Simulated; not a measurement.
Input (B3LYP-D3(BJ)/def2-TZVP):

Input:
```yaml
crystal:
  periodic: [false, false, false]
  atoms:
    - {symbol: C, position_ang: [0.00146142, 0.86425501, 0.11845782]}
    - {symbol: C, position_ang: [-1.13353351, -0.16025997, 0.17596975]}
    - {symbol: S, position_ang: [-0.01116877, -1.54191459, -0.30614945]}
    - {symbol: C, position_ang: [1.12350656, -0.17387852, 0.18607010]}
    - {symbol: H, position_ang: [0.00198585, 1.58703064, 0.93176931]}
    - {symbol: H, position_ang: [0.00889554, 1.41033252, -0.82388310]}
    - {symbol: H, position_ang: [-1.97772596, -0.02080996, -0.49271381]}
    - {symbol: H, position_ang: [-1.49226439, -0.35494031, 1.18514377]}
    - {symbol: H, position_ang: [1.97520532, -0.04497538, -0.47531297]}
    - {symbol: H, position_ang: [1.47092833, -0.37339305, 1.19811078]}
    - {symbol: H, position_ang: [-0.00310159, -1.26224173, -1.63363353]}
basis:
  gaussian:
    orbitals: def2-TZVP
hamiltonian:
  xc: b3lyp
  dispersion: d3bj
total_charge: 1
relax: {f_tol: 0.002, max_steps: 150}
```

Output:

```
WARN dft: RAYON_NUM_THREADS=4 ignored (pool sized by the plan → 4); use --threads N
Functional definition: B3LYP
integrals: 0.08 GiB planned
1119 factors; their error is unknown
mean field: 0.83 GiB planned
mean field evaluation 1: about -14035.6280 eV, gradient 9.0e1 eV
mean field evaluation 2: about -13946.3569 eV, gradient 1.7e2 eV
mean field evaluation 4: about -14054.3750 eV, gradient 1.1e1 eV
mean field evaluation 8: about -14054.6349 eV, gradient 1.9e-1 eV
mean field evaluation 16: about -14054.6228 eV, gradient 4.0e-4 eV
mean field -14054.62280167 eV, -516.4978613957 hartree, gradient 9.2e-6 eV, S^2 0.000000; 0 other end points of the search recorded, 0 dependent functions left out
the calculation of the forces begins
reference -14054.62304472 eV, -516.4978703279 hartree; 20, 20 occupied and 152, 152 virtual orbitals, 1119 factors
relax step   1: F+E_penalty+E_count = -14055.04489523 eV  Δ(F+E_penalty+E_count) = +0.000e0 eV  max|allowed force component| = 6.521e-1 eV/Å  Δτ_max = 0.0000 Å  (30 SCF iters, accepted)
these checks for a lower state are left out or cut short: starts, cluster_reference, orbital_swaps, neighbouring_geometries, increment
integrals: 0.09 GiB planned
1119 factors; their error is unknown
mean field: 0.83 GiB planned
mean field -14054.64899498 eV, -516.4988239822 hartree, gradient 1.5e-5 eV, S^2 0.000000; 0 other end points of the search recorded, 0 dependent functions left out
the calculation of the forces begins
reference -14054.64923812 eV, -516.4988329174 hartree; 20, 20 occupied and 152, 152 virtual orbitals, 1119 factors
relax step   2: F+E_penalty+E_count = -14055.07020735 eV  Δ(F+E_penalty+E_count) = -2.531e-2 eV  max|allowed force component| = 3.983e-1 eV/Å  Δτ_max = 0.0244 Å  (31 SCF iters, accepted)
these checks for a lower state are left out or cut short: starts, cluster_reference, orbital_swaps, neighbouring_geometries, increment
integrals: 0.09 GiB planned
1119 factors; their error is unknown
mean field: 0.83 GiB planned
mean field evaluation 32: about -14054.6550 eV, gradient 7.3e-3 eV
mean field -14054.65498229 eV, -516.4990440117 hartree, gradient 1.5e-5 eV, S^2 0.000000; 0 other end points of the search recorded, 0 dependent functions left out
the calculation of the forces begins
reference -14054.65522569 eV, -516.4990529568 hartree; 20, 20 occupied and 152, 152 virtual orbitals, 1119 factors
relax step   3: F+E_penalty+E_count = -14055.07537694 eV  Δ(F+E_penalty+E_count) = -5.170e-3 eV  max|allowed force component| = 1.368e-1 eV/Å  Δτ_max = 0.0178 Å  (31 SCF iters, accepted)
these checks for a lower state are left out or cut short: starts, cluster_reference, orbital_swaps, neighbouring_geometries, increment
integrals: 0.09 GiB planned
1119 factors; their error is unknown
mean field: 0.82 GiB planned
mean field -14054.65602163 eV, -516.4990822070 hartree, gradient 1.5e-5 eV, S^2 0.000000; 0 other end points of the search recorded, 0 dependent functions left out
the calculation of the forces begins
reference -14054.65626515 eV, -516.4990911559 hartree; 20, 20 occupied and 152, 152 virtual orbitals, 1119 factors
relax step   4: F+E_penalty+E_count = -14055.07627014 eV  Δ(F+E_penalty+E_count) = -8.932e-4 eV  max|allowed force component| = 3.116e-2 eV/Å  Δτ_max = 0.0062 Å  (33 SCF iters, accepted)
these checks for a lower state are left out or cut short: starts, cluster_reference, orbital_swaps, neighbouring_geometries, increment
integrals: 0.09 GiB planned
1119 factors; their error is unknown
mean field: 0.82 GiB planned
mean field -14054.65489880 eV, -516.4990409438 hartree, gradient 1.5e-5 eV, S^2 0.000000; 0 other end points of the search recorded, 0 dependent functions left out
the calculation of the forces begins
reference -14054.65514214 eV, -516.4990498863 hartree; 20, 20 occupied and 152, 152 virtual orbitals, 1119 factors
relax step   5: F+E_penalty+E_count = -14055.07565714 eV  Δ(F+E_penalty+E_count) = +6.130e-4 eV  max|allowed force component| = 6.935e-2 eV/Å  Δτ_max = 0.0099 Å  (32 SCF iters, rejected (line search))
these checks for a lower state are left out or cut short: starts, cluster_reference, orbital_swaps, neighbouring_geometries, increment
integrals: 0.09 GiB planned
1119 factors; their error is unknown
mean field: 0.82 GiB planned
mean field -14054.65599453 eV, -516.4990812110 hartree, gradient 1.5e-5 eV, S^2 0.000000; 0 other end points of the search recorded, 0 dependent functions left out
the calculation of the forces begins
reference -14054.65623800 eV, -516.4990901585 hartree; 20, 20 occupied and 152, 152 virtual orbitals, 1119 factors
relax step   6: F+E_penalty+E_count = -14055.07639619 eV  Δ(F+E_penalty+E_count) = -1.260e-4 eV  max|allowed force component| = 4.208e-3 eV/Å  Δτ_max = 0.0048 Å  (32 SCF iters, accepted)
these checks for a lower state are left out or cut short: starts, cluster_reference, orbital_swaps, neighbouring_geometries, increment
integrals: 0.09 GiB planned
1119 factors; their error is unknown
mean field: 0.83 GiB planned
mean field -14054.65595677 eV, -516.4990798235 hartree, gradient 1.5e-5 eV, S^2 0.000000; 0 other end points of the search recorded, 0 dependent functions left out
the calculation of the forces begins
reference -14054.65620018 eV, -516.4990887685 hartree; 20, 20 occupied and 152, 152 virtual orbitals, 1119 factors
relax step   7: F+E_penalty+E_count = -14055.07641794 eV  Δ(F+E_penalty+E_count) = -2.175e-5 eV  max|allowed force component| = 2.629e-3 eV/Å  Δτ_max = 0.0041 Å  (32 SCF iters, accepted)
these checks for a lower state are left out or cut short: starts, cluster_reference, orbital_swaps, neighbouring_geometries, increment
integrals: 0.09 GiB planned
1119 factors; their error is unknown
mean field: 0.82 GiB planned
mean field evaluation 64: about -14054.6641 eV, gradient 3.9e-4 eV
mean field -14054.65590567 eV, -516.4990779453 hartree, gradient 1.5e-5 eV, S^2 0.000000; 0 other end points of the search recorded, 0 dependent functions left out
the calculation of the forces begins
reference -14054.65614900 eV, -516.4990868877 hartree; 20, 20 occupied and 152, 152 virtual orbitals, 1119 factors
relax step   8: F+E_penalty+E_count = -14055.07642708 eV  Δ(F+E_penalty+E_count) = -9.134e-6 eV  max|allowed force component| = 2.189e-3 eV/Å  Δτ_max = 0.0032 Å  (32 SCF iters, accepted)
these checks for a lower state are left out or cut short: starts, cluster_reference, orbital_swaps, neighbouring_geometries, increment
integrals: 0.09 GiB planned
1119 factors; their error is unknown
mean field: 0.82 GiB planned
mean field -14054.65590534 eV, -516.4990779335 hartree, gradient 1.5e-5 eV, S^2 0.000000; 0 other end points of the search recorded, 0 dependent functions left out
the calculation of the forces begins
reference -14054.65614866 eV, -516.4990868753 hartree; 20, 20 occupied and 152, 152 virtual orbitals, 1119 factors
relax step   9: F+E_penalty+E_count = -14055.07642726 eV  Δ(F+E_penalty+E_count) = -1.886e-7 eV  max|allowed force component| = 2.430e-3 eV/Å  Δτ_max = 0.0005 Å  (32 SCF iters, accepted)
these checks for a lower state are left out or cut short: starts, cluster_reference, orbital_swaps, neighbouring_geometries, increment
integrals: 0.09 GiB planned
1119 factors; their error is unknown
mean field: 0.82 GiB planned
mean field -14054.65590620 eV, -516.4990779651 hartree, gradient 1.5e-5 eV, S^2 0.000000; 0 other end points of the search recorded, 0 dependent functions left out
the calculation of the forces begins
reference -14054.65614953 eV, -516.4990869071 hartree; 20, 20 occupied and 152, 152 virtual orbitals, 1119 factors
relax step  10: F+E_penalty+E_count = -14055.07642758 eV  Δ(F+E_penalty+E_count) = -3.145e-7 eV  max|allowed force component| = 7.802e-4 eV/Å  Δτ_max = 0.0002 Å  (32 SCF iters, accepted)
integrals: 0.09 GiB planned
1119 factors; their error is unknown
mean field: 0.82 GiB planned
mean field evaluation 96: about -14054.6632 eV, gradient 6.2e-1 eV
mean field -14054.65590620 eV, -516.4990779651 hartree, gradient 1.5e-5 eV, S^2 0.000000; 1 other end points of the search recorded, 0 dependent functions left out
the calculation of the forces begins
reference -14054.65614953 eV, -516.4990869071 hartree; 20, 20 occupied and 152, 152 virtual orbitals, 1119 factors
Total energy: -14055.07667090 eV, -516.5145407826 hartree
Atom 0 at     0.001592     0.879336     0.120737 Å, force    -0.000002    -0.000234    -0.000046 eV/Å
Atom 1 at    -1.150306    -0.138052     0.183941 Å, force    -0.000163     0.000107     0.000092 eV/Å
Atom 2 at    -0.011055    -1.535270    -0.319944 Å, force     0.000019     0.000442    -0.000742 eV/Å
Atom 3 at     1.140485    -0.151913     0.194155 Å, force     0.000153     0.000097     0.000086 eV/Å
Atom 4 at     0.002476     1.615438     0.921541 Å, force    -0.000002    -0.000014     0.000028 eV/Å
Atom 5 at     0.009014     1.401735    -0.834867 Å, force     0.000000    -0.000016     0.000033 eV/Å
Atom 6 at    -1.999548    -0.026823    -0.482937 Å, force     0.000017    -0.000066    -0.000004 eV/Å
Atom 7 at    -1.484275    -0.384683     1.190079 Å, force     0.000063    -0.000012    -0.000108 eV/Å
Atom 8 at     1.996923    -0.051005    -0.465118 Å, force    -0.000018    -0.000068    -0.000007 eV/Å
Atom 9 at     1.462460    -0.402513     1.203218 Å, force    -0.000068    -0.000019    -0.000113 eV/Å
Atom 10 at    -0.003577    -1.277045    -1.646975 Å, force     0.000000    -0.000219     0.000780 eV/Å
Dipole moment:     0.000779     0.025652    -0.139805 e Å
```
